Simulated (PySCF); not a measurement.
C4H5, doublet, at a GFN2-xTB geometry. Base run: M062X/6-31G** run with PySCF.

Geometry (Å):
```xyz
9

C      0.8469     1.6662    -0.0875
C      0.0988     0.6262     0.0423
C     -0.6891    -0.4555     0.1807
C     -0.3145    -1.7472    -0.1048
H      1.4787     2.0327     0.7123
H      0.8906     2.2416    -1.0041
H     -1.6951    -0.2774     0.5471
H      0.6714    -1.9711    -0.4699
H     -0.9983    -2.5639     0.0301
```
Charge 0, spin multiplicity 2.
Orbitals are unrestricted.
All else is at PySCF's defaults.
Base energy -155.23925 Eh.

The base run was repeated with changes; each row names its change, and settings that it needs were set with it.

| change | ΔE vs base (µEh) | SCF cycles | <S^2> |
|---|---|---|---|
| base | 0.0 | 14 | 0.780 |
| init_guess = vsap | 0.0 | 14 | 0.780 |
| level_shift = 1.0 (with mf.max_cycle = 100) | 0.0 | 32 | 0.780 |
| level_shift = 0.3 (with mf.max_cycle = 100) | 0.0 | 19 | 0.780 |
| init_guess = sap | 0.0 | 15 | 0.780 |
| conv_tol = 1e-11 | 0.0 | 17 | 0.780 |
| level_shift = 0.5 (with mf.max_cycle = 100) | 0.0 | 23 | 0.780 |
| DIIS = EDIIS | 0.0 | 43 | 0.780 |
| conv_tol_grad = 1e-7 | 0.0 | 20 | 0.780 |
| diis_space = 2 | 0.0 | 21 | 0.780 |
| init_guess = 1e | 0.0 | 19 | 0.780 |
| diis_space = 12 | 0.0 | 14 | 0.780 |
| conv_tol = 1e-12 | 0.0 | 17 | 0.780 |

Open shells are given as the SCF converged; they aren't shown to be the lowest states, and a large step between rows can be another state.
